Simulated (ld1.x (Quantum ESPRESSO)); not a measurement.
# Pseudopotential generation for Pu: PAW, PBE, non-relativistic.

plutonium, PAW, made with ld1.x (Quantum ESPRESSO) 7.5 (PBE, non-relativistic). Core [Xe] 4f14, reference 5d10 5f6 6s2 6p6 6d0 7s0 7p0 (charge +2). Waves: 6s (bound): rcut 2.20, rcutus 2.80 bohr; 7s (bound, empty): rcut 2.20, rcutus 2.80 bohr; 6p (bound): rcut 2.50, rcutus 2.95 bohr; 7p (bound, empty): rcut 2.50, rcutus 2.95 bohr; 5d (bound): rcut 1.10, rcutus 1.20 bohr; 6d (bound, empty): rcut 1.10, rcutus 1.20 bohr; 5f (bound): rcut 1.05, rcutus 1.40 bohr; 5f channel at 0.75 Ry: rcut 1.05, rcutus 1.40 bohr. Local part: all-electron potential smoothed inside 2.45 bohr (lloc = -1). Core correction: Bessel-smoothed model core, default radius (core density twice the valence density). Augmentation charge: BESSEL, radius 0.85 bohr.

All-electron outer shells of the reference configuration (PBE, non-relativistic, ld1.x):

```json
{"shell": "5s", "level (eV)": "-266.21", "outermost node (bohr)": "0.41", "outermost maximum (bohr)": "0.69"}
{"shell": "5p", "level (eV)": "-214.17", "outermost node (bohr)": "0.42", "outermost maximum (bohr)": "0.72"}
{"shell": "5d", "level (eV)": "-122.98", "outermost node (bohr)": "0.42", "outermost maximum (bohr)": "0.76"}
{"shell": "6s", "level (eV)": "-47.17", "outermost node (bohr)": "0.86", "outermost maximum (bohr)": "1.50"}
{"shell": "6p", "level (eV)": "-33.06", "outermost node (bohr)": "0.90", "outermost maximum (bohr)": "1.66"}
{"shell": "5f", "level (eV)": "-20.41", "outermost node (bohr)": "0.41", "outermost maximum (bohr)": "0.93"}
{"shell": "6d", "level (eV)": "-13.77", "outermost node (bohr)": "1.02", "outermost maximum (bohr)": "2.21"}
{"shell": "7s", "level (eV)": "-12.25", "outermost node (bohr)": "1.95", "outermost maximum (bohr)": "3.65"}
{"shell": "7p", "level (eV)": "-9.16", "outermost node (bohr)": "2.22", "outermost maximum (bohr)": "4.24"}
```

Calculated quality:

```json
{"Configuration tests": "test run stopped at test 1 of 7 (negative rho)", "Lowest eigenvalue of the overlap operator": "-0.04 (p channel); it is negative, so in a basis up to 400 Ry S is not positive definite and the file is unfit for use"}
```

The ghost test of this file was not conclusive. Its overlap operator is not positive definite in a basis up to 400 Ry (lowest eigenvalue p -0.04), so the file is unfit for use: the generalised eigenproblem breaks down once the basis is large enough, and its test numbers describe a broken file.

Generation and tests took about 1.3 s on one core of a shared server CPU.
